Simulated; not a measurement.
Spin polarisation of the 5f2 shell in the protactinium ion Pa2+. Start: [Rn] 5f(up 1, down 1) 6d(up 0.5, down 0.5); electrons of 5f are moved from spin down to spin up, other shells keep equal spins. All-electron calculation, scalar-relativistic Kohn-Sham, BLYP, spin-polarised, spherical densities, finite nucleus; Fermi nuclear charge, rms radius of each element as measured or else 0.836 A^(1/3) + 0.57 fm. Program: a radial shooting solver on a logarithmic mesh with Libxc functionals.

| moment (Bohr magnetons) | E - E(0) (eV) | e(5f up) (eV) | e(5f down) (eV) | 6d down minus up (eV) |
|---|---|---|---|---|
| 0 | 0.000 | -14.909 | -14.909 | 0.000 |
| 0.5 | -0.031 | -15.029 | -14.780 | 0.104 |
| 1 | -0.125 | -15.141 | -14.643 | 0.208 |
| 1.5 | -0.280 | -15.244 | -14.498 | 0.312 |
| 2 | -0.498 | -15.338 | -14.345 | 0.416 |

At moment 2 the spin-polarisation energy is -0.498 eV and the 5f exchange splitting 0.993 eV, that is 0.496 eV per Bohr magneton; E = -I m^2/4 would give I = 0.498 eV.

Run times: 5 timed runs behind this needed 0.36 to 0.4 s of wall time each (median 0.39 s), on one thread (processor not recorded).
